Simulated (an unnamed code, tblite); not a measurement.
Cost and result up the ladder for `C[SiH2][SiH2][SiH2][SiH2][SiH2][SiH2][SiH2][SiH2]C` (32 atoms). Charge 0, multiplicity 1. Geometry: PBE-D4/def2-SVP.

The unnamed code on 6 threads of Intel Xeon on a shared host; xTB runs through tblite on one thread. Times are rough, summed over both states, and most runs start from the orbitals of an earlier one. PBE0-D4/def2-SVP serves as the yardstick here, not as an exact answer. The other state is a doublet.

The xTB rows come from tblite. HOMO above LUMO, or a gap near zero within one spin, warns that the state may not be the lowest or that an electron is smeared out.

Raw xTB energies of ions are shifted by several eV.

```json
{"level": "PBE0-D4/def2-SVP", "functions": "282", "vertical IE (eV)": "8.80", "difference from PBE0-D4/def2-SVP (eV)": "0.00", "remarks": "–"}
{"level": "PBE-D4/def2-SVP", "functions": "282", "vertical IE (eV)": "8.32", "difference from PBE0-D4/def2-SVP (eV)": "-0.49", "remarks": "gap within one spin near zero (+1 doublet)"}
{"level": "GFN1-xTB", "functions": "124", "vertical IE (eV)": "12.23", "difference from PBE0-D4/def2-SVP (eV)": "3.42", "remarks": "–"}
{"level": "GFN2-xTB", "functions": "102", "vertical IE (eV)": "10.74", "difference from PBE0-D4/def2-SVP (eV)": "1.93", "remarks": "–"}
```

Task: Estimate how long each takes.

Result: PBE-D4/def2-SVP 27 s; PBE0-D4/def2-SVP 54 s. On shared hardware such times vary by a factor of up to 3.
